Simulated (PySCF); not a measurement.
Basis-set dependence of population analyses: `C#CC(=C)BC`

C5H7B.
Geometry (PBE0-D3(BJ)/def2-SVP, Å), atoms numbered from 1 in this order:
```
atom  x, y, z in Å
C1     1.653    1.972    0.150
C2     1.224    0.835    0.150
C3     0.659   -0.479    0.130
C4     1.437   -1.573    0.307
B5    -0.880   -0.670   -0.086
C6    -1.884    0.501   -0.287
H7     2.046    2.971    0.153
H8     0.991   -2.571    0.284
H9     2.516   -1.504    0.482
H10   -1.271   -1.820   -0.126
H11   -1.479    1.500   -0.071
H12   -2.177    0.479   -1.356
H13   -2.824    0.342    0.267
```

PBE0 throughout (PySCF), one geometry, spherical d and f functions. The structure is a single PBE0-D3(BJ)/def2-SVP conformer in the gas phase; no vibrational or solvent corrections. The first 7 of 11 kinds of atom are listed.

Mulliken charges (e):

```json
{"basis": "STO-3G", "functions": "37", "C1": "-0.141", "C2": "-0.044", "C3": "-0.111", "C4": "-0.120", "B5": "+0.247", "C6": "-0.342", "H7": "+0.119"}
{"basis": "6-31G", "functions": "68", "C1": "-0.497", "C2": "+0.028", "C3": "-0.019", "C4": "-0.330", "B5": "+0.396", "C6": "-0.730", "H7": "+0.284"}
{"basis": "pcSseg-0", "functions": "68", "C1": "-0.300", "C2": "-0.083", "C3": "-0.440", "C4": "-0.296", "B5": "+0.654", "C6": "-1.067", "H7": "+0.280"}
{"basis": "6-31G*", "functions": "98", "C1": "-0.554", "C2": "+0.267", "C3": "-0.043", "C4": "-0.381", "B5": "+0.240", "C6": "-0.709", "H7": "+0.241"}
{"basis": "cc-pVDZ", "functions": "119", "C1": "-0.477", "C2": "+0.464", "C3": "-0.180", "C4": "+0.018", "B5": "+0.076", "C6": "-0.158", "H7": "+0.005"}
{"basis": "def2-SVP", "functions": "119", "C1": "-0.424", "C2": "+0.329", "C3": "-0.116", "C4": "-0.013", "B5": "+0.048", "C6": "-0.170", "H7": "+0.045"}
{"basis": "aug-cc-pVDZ", "functions": "201", "C1": "+0.762", "C2": "-0.385", "C3": "+0.619", "C4": "+0.609", "B5": "-0.433", "C6": "+0.526", "H7": "-0.647"}
{"basis": "6-311+G(2d,p)", "functions": "204", "C1": "-1.407", "C2": "+0.742", "C3": "+0.819", "C4": "-0.641", "B5": "+0.210", "C6": "-0.680", "H7": "+0.158"}
{"basis": "def2-TZVP", "functions": "228", "C1": "-0.149", "C2": "-0.004", "C3": "-0.133", "C4": "-0.215", "B5": "+0.039", "C6": "-0.437", "H7": "+0.176"}
{"basis": "cc-pVTZ", "functions": "278", "C1": "-0.211", "C2": "+0.046", "C3": "-0.076", "C4": "-0.202", "B5": "+0.078", "C6": "-0.355", "H7": "+0.145"}
{"basis": "IGLO-III", "functions": "280", "C1": "-0.177", "C2": "-0.094", "C3": "-0.060", "C4": "-0.215", "B5": "+0.348", "C6": "-0.520", "H7": "+0.152"}
{"basis": "pcSseg-2", "functions": "314", "C1": "-0.225", "C2": "+0.162", "C3": "-0.326", "C4": "-0.041", "B5": "+0.359", "C6": "-0.182", "H7": "+0.055"}
```

IAO charges (e):

```json
{"basis": "STO-3G", "functions": "37", "C1": "-0.163", "C2": "-0.038", "C3": "-0.164", "C4": "-0.184", "B5": "+0.194", "C6": "-0.530", "H7": "+0.160"}
{"basis": "6-31G", "functions": "68", "C1": "-0.237", "C2": "-0.023", "C3": "-0.131", "C4": "-0.223", "B5": "+0.178", "C6": "-0.585", "H7": "+0.201"}
{"basis": "pcSseg-0", "functions": "68", "C1": "-0.226", "C2": "-0.023", "C3": "-0.138", "C4": "-0.203", "B5": "+0.167", "C6": "-0.573", "H7": "+0.192"}
{"basis": "6-31G*", "functions": "98", "C1": "-0.233", "C2": "-0.023", "C3": "-0.140", "C4": "-0.207", "B5": "+0.189", "C6": "-0.569", "H7": "+0.197"}
{"basis": "cc-pVDZ", "functions": "119", "C1": "-0.241", "C2": "-0.020", "C3": "-0.136", "C4": "-0.210", "B5": "+0.179", "C6": "-0.568", "H7": "+0.200"}
{"basis": "def2-SVP", "functions": "119", "C1": "-0.234", "C2": "-0.018", "C3": "-0.138", "C4": "-0.199", "B5": "+0.181", "C6": "-0.558", "H7": "+0.193"}
{"basis": "aug-cc-pVDZ", "functions": "201", "C1": "-0.252", "C2": "-0.019", "C3": "-0.135", "C4": "-0.217", "B5": "+0.182", "C6": "-0.582", "H7": "+0.206"}
{"basis": "6-311+G(2d,p)", "functions": "204", "C1": "-0.252", "C2": "-0.018", "C3": "-0.138", "C4": "-0.216", "B5": "+0.183", "C6": "-0.585", "H7": "+0.205"}
{"basis": "def2-TZVP", "functions": "228", "C1": "-0.251", "C2": "-0.018", "C3": "-0.137", "C4": "-0.217", "B5": "+0.183", "C6": "-0.585", "H7": "+0.205"}
{"basis": "cc-pVTZ", "functions": "278", "C1": "-0.250", "C2": "-0.018", "C3": "-0.137", "C4": "-0.217", "B5": "+0.183", "C6": "-0.586", "H7": "+0.205"}
{"basis": "IGLO-III", "functions": "280", "C1": "-0.253", "C2": "-0.018", "C3": "-0.137", "C4": "-0.218", "B5": "+0.183", "C6": "-0.587", "H7": "+0.206"}
{"basis": "pcSseg-2", "functions": "314", "C1": "-0.252", "C2": "-0.018", "C3": "-0.137", "C4": "-0.216", "B5": "+0.184", "C6": "-0.586", "H7": "+0.205"}
```

Hirshfeld charges (e):

```
        basis  functions      C1      C2      C3      C4      B5      C6      H7
       STO-3G         37  -0.099  -0.060  -0.036  -0.005  +0.171  -0.107  +0.078
        6-31G         68  -0.121  -0.046  -0.046  -0.038  +0.159  -0.173  +0.097
     pcSseg-0         68  -0.112  -0.044  -0.049  -0.031  +0.156  -0.180  +0.094
       6-31G*         98  -0.122  -0.048  -0.049  -0.035  +0.158  -0.173  +0.098
      cc-pVDZ        119  -0.117  -0.042  -0.054  -0.035  +0.160  -0.186  +0.094
     def2-SVP        119  -0.115  -0.040  -0.057  -0.036  +0.162  -0.191  +0.093
  aug-cc-pVDZ        201  -0.113  -0.043  -0.065  -0.043  +0.168  -0.200  +0.094
6-311+G(2d,p)        204  -0.113  -0.047  -0.068  -0.038  +0.167  -0.191  +0.094
    def2-TZVP        228  -0.115  -0.043  -0.063  -0.040  +0.165  -0.195  +0.094
      cc-pVTZ        278  -0.116  -0.041  -0.060  -0.041  +0.165  -0.196  +0.094
     IGLO-III        280  -0.113  -0.044  -0.064  -0.043  +0.167  -0.199  +0.093
     pcSseg-2        314  -0.113  -0.042  -0.063  -0.043  +0.167  -0.200  +0.093
```

ESP-fitted charges (e):

```
        basis  functions      C1      C2      C3      C4      B5      C6      H7
       STO-3G         37  -0.285  -0.037  +0.083  -0.296  +0.360  -0.596  +0.206
        6-31G         68  -0.489  +0.132  -0.083  -0.348  +0.466  -0.648  +0.309
     pcSseg-0         68  -0.495  +0.136  -0.133  -0.373  +0.564  -0.796  +0.320
       6-31G*         98  -0.485  +0.105  -0.053  -0.361  +0.465  -0.657  +0.313
      cc-pVDZ        119  -0.472  +0.086  -0.040  -0.337  +0.410  -0.569  +0.309
     def2-SVP        119  -0.469  +0.084  -0.038  -0.335  +0.412  -0.576  +0.305
  aug-cc-pVDZ        201  -0.551  +0.171  -0.091  -0.376  +0.502  -0.693  +0.333
6-311+G(2d,p)        204  -0.557  +0.166  -0.081  -0.390  +0.497  -0.707  +0.340
    def2-TZVP        228  -0.555  +0.165  -0.071  -0.389  +0.491  -0.700  +0.337
      cc-pVTZ        278  -0.538  +0.148  -0.067  -0.376  +0.478  -0.671  +0.332
     IGLO-III        280  -0.549  +0.162  -0.080  -0.381  +0.492  -0.688  +0.334
     pcSseg-2        314  -0.554  +0.167  -0.081  -0.386  +0.502  -0.706  +0.336
```

Q: Which scheme is steadiest as the basis changes?

A: Largest range over the bases for any column: IAO 0.09 e, Hirshfeld 0.09 e, ESP-fitted 0.27 e, Mulliken 2.17 e. IAO and Hirshfeld charges move least and Mulliken charges most, counted in e. Without the minimal STO-3G basis the ranges are IAO 0.03, Hirshfeld 0.03, ESP-fitted 0.23, Mulliken 2.17 e.

Q: How much do the charges still move between the two largest bases, IGLO-III and pcSseg-2?

A: At most, over all atoms: Mulliken 0.338 e, IAO 0.001 e, Hirshfeld 0.002 e, ESP-fitted 0.018 e.

Q: What do the same runs give for the total energy, the frontier levels and the dipole moment?

A: 
| basis | energy (Eh) | HOMO (eV) | LUMO (eV) | μ (D) |
| --- | --- | --- | --- | --- |
| STO-3G | -216.5567 | -5.31 | 0.65 | 0.35 |
| 6-31G | -219.1703 | -7.03 | -1.65 | 0.35 |
| pcSseg-0 | -218.7510 | -7.36 | -1.93 | 0.43 |
| 6-31G* | -219.2114 | -6.97 | -1.66 | 0.36 |
| cc-pVDZ | -219.2304 | -7.14 | -1.85 | 0.29 |
| def2-SVP | -219.0599 | -7.21 | -1.90 | 0.31 |
| aug-cc-pVDZ | -219.2401 | -7.27 | -2.01 | 0.34 |
| 6-311+G(2d,p) | -219.2780 | -7.29 | -2.02 | 0.34 |
| def2-TZVP | -219.2948 | -7.27 | -1.99 | 0.33 |
| cc-pVTZ | -219.2912 | -7.25 | -1.96 | 0.34 |
| IGLO-III | -219.3007 | -7.29 | -2.02 | 0.34 |
| pcSseg-2 | -219.2962 | -7.29 | -2.02 | 0.34 |

The dipole is fixed by the density alone, so its range of 0.14 D shows that the density itself changes with the basis, not only its division among atoms.

Time and hardware: 12 timed runs behind this (inputs of 13 atoms) needed 3 to 38 s of wall time each (median 13 s), on one thread of Arm Neoverse V1. For example: PBE0/STO-3G NMR shielding, 3 s; PBE0/6-31G NMR shielding, 5.5 s; PBE0/def2-SVP NMR shielding, 8 s; PBE0/aug-cc-pVDZ NMR shielding, 19 s; PBE0/IGLO-III NMR shielding, 29 s; PBE0/pcSseg-2 NMR shielding, 38 s. Each time covers all that its run computed. The hosts were shared with other jobs, which can slow a run.
